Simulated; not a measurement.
Tetramethylsilane + NH₃ → `C[Si](C)(C)N` + CH₄  (ligand exchange at the Si–C bond)

Isolated molecules relaxed with PBE0-D4/def2-TZVP; ΔE leaves out vibrations. CCSD(T)/CBS adds triple-zeta CCSD(T) − MP2 to the extrapolated MP2 energy (def2 sets, frozen cores). This one scheme is used for every species. DFT in def2-TZVPP. Each species was taken in one conformer, which may not be the lowest.

```
          level  ΔE (kcal/mol)
         B97M-V          -14.3
   CAM-B3LYP-D4          -14.9
         r2SCAN          -14.0
CCSD/def2-TZVPP          -13.9
```

Q: What does CCSD(T)/CBS give? (An estimate is asked.)

A: The calculation gave: -13.6 kcal/mol. The listed levels differ from it by -0.7, -1.3, -0.4, -0.3 kcal/mol.

Largest T1 diagnostic among the species: 0.009.

From BLYP to BHLYP (50 % exact exchange), in def2-TZVPP and without D4, ΔE moves by −1.0 kcal/mol. Leaving LDA and LC-ωPBE aside and taking each functional with its dispersion term where it has one, the values, not all of them listed here, spread over 2.6 kcal/mol, from BHLYP-D4 to revPBE-D4. In def2-TZVPP, CCSD(T) changes the Hartree–Fock value by +2.5 kcal/mol (the triples alone add +0.3 kcal/mol) and MP2 changes it by +2.2 kcal/mol.

CCSD(T)/CBS has its own doubt, a few kJ/mol and more with outer-core shells, so smaller differences from it don't rank the levels.

Wall times of runs on species here (4 to 17 atoms): revPBE-D4/def2-TZVPP single point (4 runs), 0.25 to 7 s each on 2 to 8 threads, plus one NVIDIA H100 GPU for one of the runs; PBE0-D4/def2-TZVP relaxation (4 runs), 0.85 to 17 s each on 2 to 8 threads, plus one NVIDIA H100 GPU for one of the runs. They ran on AMD EPYC 7R13 or Arm Neoverse V2 (where recorded). Some hosts and some GPUs were shared with other jobs. The program was a development build.
